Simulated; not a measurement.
`CC[N](C)[Sn]([Cl])([Cl])[Cl]` and `CC[N](C)[Sn]([Cl])([Cl])[N](C)CC` differ in one atom or group.

PBE0-D4/def2-TZVP geometries, multiplicity 1. Each molecule was computed in one conformer, which needn't be the lowest.

Elements past krypton have def2 core potentials.

```json
{"property": "HOMO–LUMO gap (PBE0/def2-TZVPP) / eV", "`CC[N](C)[Sn]([Cl])([Cl])[Cl]`": "4.89"}
{"property": "HOMO–LUMO gap (B3LYP/def2-TZVPP) / eV", "`CC[N](C)[Sn]([Cl])([Cl])[Cl]`": "4.39"}
{"property": "LUMO energy (PBE0/def2-TZVPP) / eV", "`CC[N](C)[Sn]([Cl])([Cl])[Cl]`": "-2.24"}
{"property": "size of the dipole moment (B3LYP/def2-TZVPP) / D", "`CC[N](C)[Sn]([Cl])([Cl])[Cl]`": "3.31"}
{"property": "HOMO energy (PBE0/def2-TZVPP) / eV", "`CC[N](C)[Sn]([Cl])([Cl])[Cl]`": "-7.13"}
{"property": "LUMO energy (PBE/def2-TZVPP) / eV", "`CC[N](C)[Sn]([Cl])([Cl])[Cl]`": "-3.15"}
```

Problem. What does the change do to each property? (Best estimate.)

Solution. The calculation gave: 
```csv
property,`CC[N](C)[Sn]([Cl])([Cl])[N](C)CC`,shift
HOMO–LUMO gap (PBE0/def2-TZVPP) / eV,5.26,0.37
HOMO–LUMO gap (B3LYP/def2-TZVPP) / eV,4.76,0.37
LUMO energy (PBE0/def2-TZVPP) / eV,-1.40,0.84
size of the dipole moment (B3LYP/def2-TZVPP) / D,3.03,-0.28
HOMO energy (PBE0/def2-TZVPP) / eV,-6.66,0.47
LUMO energy (PBE/def2-TZVPP) / eV,-2.34,0.81
```

With PBE0 the HOMO rises by 0.47 eV and the LUMO rises by 0.84 eV, so the gap widens by about 0.37 eV. PBE moves the HOMO by 0.45 eV and ωB97M-V by 0.47 eV. Dipoles are sizes alone; their direction can turn.

B3LYP here is the variant with VWN-RPA as its local correlation; programs differ in this.

Positive LUMOs are unbound, so they and the gaps depend on the basis.

Wall-clock times of runs on species here (16 to 27 atoms): PBE0-D4/def2-TZVPP single point (2 runs), 7 to 12 s each on one NVIDIA H100 GPU, with 5 to 11 threads; PBE0-D4/def2-TZVP vibrational analysis, 4.7 min on one NVIDIA H100 GPU, with 5 threads. The processor was AMD EPYC 7R13. The hosts and some GPUs were shared, so the times are rough. The program was a development build.
